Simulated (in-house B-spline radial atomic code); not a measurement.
RPA and G0W0 for No+, [Rn] 5f14 7s1, highest spin, as one setting changes: the radius of a hard wall (bohr). Start: PBE. A dash marks a level of low quasi-particle weight. Computed with a B-spline radial code for spherical atoms: all electrons, scalar-relativistic (spin-free one-electron X2C), finite nucleus, each spin shell either full or empty, empty states to l = 9 with an (l + 1/2)⁻⁴ tail; G0W0 by contour deformation at full frequency.

Without the two-electron picture change, the correlation of inner shells comes somewhat too large for so heavy an element.

RPA overbinds a lone outer s electron by self-correlation, and G0W0 tends to as well.

```csv
radius of a hard wall (bohr),mean-field level (eV),G0W0 level (eV),RPA correlation (Eh)
4,-1.327,7s up -5.859,-9.9685
5,?,?,?
6,?,?,?
8,-9.948,7s up -13.261,-9.9158
12,-10.049,7s up -13.238,-9.9119
```

Question: What belongs in the row for 5?

Answer: mean-field level (eV): -7.292; G0W0 level (eV): 7s up -11.288; RPA correlation (Eh): -9.9373.

Question: What belongs in the row for 6?

Answer: mean-field level (eV): -9.117; G0W0 level (eV): 7s up -12.771; RPA correlation (Eh): -9.9253.

Timing: 4 timed runs behind this needed 19 to 23 s of wall time each, on one thread (processor not recorded).
